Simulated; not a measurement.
Results of a calculation; reference values are marked as such.
The polonium ion Po3+, 81 electrons, occupied as [Hg] 6p1.

Code: a radial shooting solver on a logarithmic mesh with Libxc functionals. Model: Dirac Kohn-Sham, B86b exchange with PBE correlation, spin-unpolarised, spherical densities, finite nucleus; open shells fill j = l - 1/2 first; Fermi nuclear charge, rms radius 5.5628 fm.

Energy parts (eV):
total: -605182.37
kinetic: 710128.89
electron-nucleus: -1533874.26
Hartree: 229656.52
exchange-correlation: -11093.53

Orbitals (lengths in bohr, moments of r in powers of bohr; r(max) is where P^2 peaks):
| orbital | occ. | eigenvalue (eV) | r(max) |
|---|---|---|---|
| 1s1/2 | 2 | -93071.12 | 0.009479 |
| 2s1/2 | 2 | -16807.01 | 0.05548 |
| 2p1/2 | 2 | -16164.79 | 0.04041 |
| 2p3/2 | 4 | -13708.29 | 0.04835 |
| 3s1/2 | 2 | -4100.350 | 0.1561 |
| 3p1/2 | 2 | -3807.856 | 0.1452 |
| 3p3/2 | 4 | -3255.956 | 0.1612 |
| 3d3/2 | 4 | -2775.188 | 0.1250 |
| 3d5/2 | 6 | -2658.637 | 0.1293 |
| 4s1/2 | 2 | -975.5783 | 0.3501 |
| 4p1/2 | 2 | -847.4221 | 0.3472 |
| 4p3/2 | 4 | -710.5190 | 0.3793 |
| 4d3/2 | 4 | -501.6908 | 0.3696 |
| 4d5/2 | 6 | -476.1409 | 0.3793 |
| 4f5/2 | 6 | -204.5992 | 0.3325 |
| 5s1/2 | 2 | -199.7865 | 0.7542 |
| 4f7/2 | 8 | -198.6202 | 0.3369 |
| 5p1/2 | 2 | -154.6222 | 0.7869 |
| 5p3/2 | 4 | -127.4809 | 0.8621 |
| 5d3/2 | 4 | -63.5959 | 0.9808 |
| 5d5/2 | 6 | -60.1112 | 1.010 |
| 6s1/2 | 2 | -43.2221 | 1.746 |
| 6p1/2 | 1 | -32.3805 | 1.969 |
| 6p3/2 | 0 | -28.7613 | 2.175 |
| 7s1/2 | 0 | -16.5133 | 3.922 |
| 5f5/2 | 0 | -11.8406 | 2.640 |
| 5f7/2 | 0 | -11.7754 | 2.679 |

The highest occupied level is 6p1/2 at -32.381 eV. The electron density at the nucleus is 3.217e+06 e/bohr^3. Summed over all electrons, <r^2> = 43.60 bohr^2, which gives a Langevin (diamagnetic) susceptibility term of -34.5 x 10^-6 cm^3/mol.

Timing: the calculation behind this needed 0.24 s (wall time) on one thread of Arm Neoverse N1. The host was shared with other jobs, which can slow a run.
